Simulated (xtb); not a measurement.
C6H10O, charge +1, doublet, at a GFN2-xTB geometry (a state made from the parent by changing its charge; the spin is typed, not shown lowest).

The xtb input:
```
$ xtb mol.xyz --gfn 2 --chrg 1 --uhf 1 --etemp 3000 --json

# file mol.xyz
17

O      2.28457943     0.40206330    -0.04860078
C      1.14921283     0.22209750     0.19906429
C      0.08708612     1.32782686     0.28392559
C     -1.13862627     0.99398946    -0.52722219
C     -1.77442548    -0.32381132    -0.09209757
C     -0.71311533    -1.39814608    -0.31480493
C      0.52758006    -1.14854000     0.50382244
H     -0.15839096     1.42763462     1.34533885
H      0.57115359     2.24156623    -0.07056933
H     -1.87978133     1.78810716    -0.36777892
H     -0.90539144     0.98545999    -1.59455139
H     -2.65839076    -0.53429509    -0.69171366
H     -2.06992885    -0.28328091     0.95628315
H     -1.14222559    -2.35828051     0.00041272
H     -0.46456230    -1.49279134    -1.37448721
H      1.30566255    -1.88769301     0.29610135
H      0.29894808    -1.14343203     1.57364487
```

Q: What does this run give for the total energy (a free energy at this electronic temperature), partial charges in atom order?

A: 
| Quantity | Value |
|---|---|
| total energy (a free energy at this electronic temperature) | -21.526567 Ha |
| partial charges in atom order | O1 -0.16, C2 0.28, C3 -0.08, C4 -0.06, C5 -0.07, C6 -0.06, C7 -0.08, H8 0.13, H9 0.13, H10 0.14, H11 0.11, H12 0.11, H13 0.10, H14 0.14, H15 0.11, H16 0.13, H17 0.13 |
